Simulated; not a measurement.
Program: an electronic-structure code. Geometries: PBE0-D4/def2-TZVP. ΔE: electronic, gas phase. CCSD(T)/CBS is the MP2 limit (def2-TZVPP, def2-QZVPP) plus CCSD(T) − MP2 in def2-TZVPP, frozen cores. DFT in def2-TZVPP. For Br, Ge outer-core shells are correlated without core-valence functions, which leaves a few kJ/mol of doubt a bond. Scalar relativity is left out up to krypton.

Consider the ligand exchange at a Ge–C bond: `F[CH]([GeH3])Br` + `C1=CN1` → `[GeH3][N]1C=C1` + `FCBr`.

```
          species  ωB97M-V energy (Eh)
`F[CH]([GeH3])Br`          -4791.23914
         `C1=CN1`           -132.62450
 `[GeH3][N]1C=C1`          -2210.69950
           `FCBr`          -2713.16787
```

Q: Work out ΔE.

A: ΔE = (-2210.69950) + (-2713.16787) − (-4791.23914) − (-132.62450) = -0.00373 Eh = -9.8 kJ/mol. CCSD(T)/CBS gives -11.1 kJ/mol.

Largest T1 diagnostic among the species: 0.013.

In def2-TZVPP, CCSD(T) changes the Hartree–Fock value by +7.5 kJ/mol (the triples alone add −0.4 kJ/mol) and MP2 changes it by +3.7 kJ/mol.

Wall times of runs on species here (5 to 9 atoms): PBE0-D4/def2-TZVPP single point (4 runs), 0.85 to 3.2 s each; CCSD(T)/def2-TZVPP single point (4 runs), 4.7 s to 2.8 min each. They ran on 2 to 4 threads of Arm Neoverse V2 (where recorded). Some hosts were shared, so the times are rough. The program was a development build.
